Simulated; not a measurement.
A set of 12 reactions (redistribution), with CCSD(T)/CBS values in kJ/mol:

```csv
reaction,ΔE
`[O]=[Ta]([OH])([OH])[Cl]` + `C[O][GeH]([OH])[OH]` → `[O]=[Ta]([OH])([OH])[OH]` + `C[O][GeH]([OH])[Cl]`,4.1
`[SiH3][AlH][SnH3]` + `[SiH3]C[SeH]` → `[SeH][SnH3]` + `[SiH3][CH2][AlH][SiH3]`,-88.3
`O[SiH2]N[SiH2]Cl` + `CCN[SiH3]` → `CCN[SiH2]Cl` + `O[SiH2]N[SiH3]`,-5.2
`O[SiH]1[NH][AlH]1` + `[CH3][Ge][Br]` → `Br[SiH]1[NH][AlH]1` + `[CH3][Ge][OH]`,42.7
`[CH3][AlH][SiH2][AlH2]` + `C[SiH](S)O[SiH3]` → `C[SiH](S)[SiH2][AlH2]` + `[CH3][AlH][O][SiH3]`,-76.3
`CC[SiH]([SiH3])Cl` + `[OH][Ti]([OH])([OH])[OH]` → `CC[SiH](O)[SiH3]` + `[OH][Ti]([OH])([OH])[Cl]`,-19.3
`C=[N][AlH][SiH3]` + `BC(F)[SiH3]` → `F[CH]([SiH3])[AlH][SiH3]` + `BN=C`,-9.1
`F[SiH2][CH2][GeH3]` + `[OH][Ga]([Br])[Br]` → `O[SiH2][CH2][GeH3]` + `[F][Ga]([Br])[Br]`,31.0
`C=NB(F)Br` + `[NH2][AlH][Cl]` → `C=NBF` + `[NH2][Al]([Cl])[Br]`,-91.1
`[OH][Al]([OH])[F]` + `C[O][Ga]([OH])[O]C` → `C[O][Al]([OH])[F]` + `C[O][Ga]([OH])[OH]`,-1.2
`CN[SiH](C)N` + `B[SiH2][InH2]` → `B[SiH2][SiH](C)N` + `C[NH][InH2]`,97.5
`C=NB(F)Br` + `F[SiH2][SiH3]` → `FB([SiH3])Br` + `C=N[SiH2]F`,28.6
```

Isolated molecules relaxed with PBE0-D4/def2-TZVP; ΔE leaves out vibrations. CCSD(T)/CBS is the MP2 limit (def2-TZVPP, def2-QZVPP) plus CCSD(T) − MP2 in def2-TZVPP, frozen cores. This one scheme is used for every species. Functionals use def2-TZVPP. B3LYP here is the variant with VWN-RPA as its local correlation; programs differ in this. Elements past krypton have def2 core potentials. For Br, Ga, Ge, In, Se, Sn, Ta, Ti outer-core shells are correlated without core-valence functions, which leaves a few kJ/mol of doubt a bond. Scalar relativity is left out up to krypton. One conformer a species, not always the lowest. Close contacts that the SMILES don't draw, and that count in the energies: Al···S 2.52 Å in `C[SiH](S)[SiH2][AlH2]`.

(1) Give the mean, mean absolute and largest difference (level minus CCSD(T)/CBS, kJ/mol) for: PBE-D4, r2SCAN-D4, PBE0-D4, ωB97X-V, ωB97M-V, B3LYP, HF/def2-TZVPP, MP2/def2-TZVPP, CCSD/def2-TZVPP, CCSD(T)/def2-TZVPP, HF/def2-QZVPP, HF/CBS(def2), MP2/CBS(def2), CCSD/CBS(def2). (An estimate is asked.)

The largest T1 diagnostic in the set is 0.024, for `[OH][Ti]([OH])([OH])[Cl]` (customary mark 0.02).

CCSD(T)/CBS is a level of theory with its own doubt, and the functionals carry their triple-zeta basis error, so these figures describe this set and don't rank the functionals.

## Answers

(1) Computed: 
| level | mean | mean absolute | largest |
| --- | --- | --- | --- |
| PBE-D4 | 0.2 | 6.3 | 16.3 |
| r2SCAN-D4 | -0.4 | 3.2 | 10.5 |
| PBE0-D4 | 0.4 | 4.5 | 14.5 |
| ωB97X-V | -1.1 | 2.8 | -8.8 |
| ωB97M-V | -0.5 | 3.1 | 8.8 |
| B3LYP | 0.2 | 4.4 | 10.5 |
| HF/def2-TZVPP | -0.5 | 10.6 | -28.4 |
| MP2/def2-TZVPP | 0.9 | 3.4 | 10.9 |
| CCSD/def2-TZVPP | 0.9 | 2.2 | 4.9 |
| CCSD(T)/def2-TZVPP | 0.7 | 1.7 | 5.9 |
| HF/def2-QZVPP | -0.7 | 10.9 | -28.5 |
| HF/CBS(def2) | -0.7 | 11.0 | -28.5 |
| MP2/CBS(def2) | 0.2 | 3.2 | 11.4 |
| CCSD/CBS(def2) | 0.2 | 1.8 | 4.7 |

Wall times of runs on species here (4 to 15 atoms): PBE-D4/def2-TZVPP single point (47 runs), 0.9 to 9.5 s each on 2 to 4 threads, plus one NVIDIA H100 GPU for 3 of the runs; r2SCAN-D4/def2-TZVPP single point (47 runs), 2 to 14 s each on 2 to 4 threads, plus one NVIDIA H100 GPU for 3 of the runs; B97M-V/def2-TZVPP single point (35 runs), 3 to 21 s each on 2 to 4 threads; CCSD(T)/def2-QZVPP single point (3 runs), 9 to 19 s each on one NVIDIA H100 GPU, with 2 threads; PBE0-D4/def2-TZVP relaxation (47 runs), 8 s to 6.5 min each on 2 to 4 threads, plus one NVIDIA H100 GPU for 4 of the runs; PBE0-D4/def2-TZVP vibrational analysis (35 runs), 23 s to 5 min each on 2 to 4 threads. They ran on various AMD EPYC, Arm Neoverse and Intel Xeon processors (where recorded). Some hosts and some GPUs were shared, and the program was a development build.
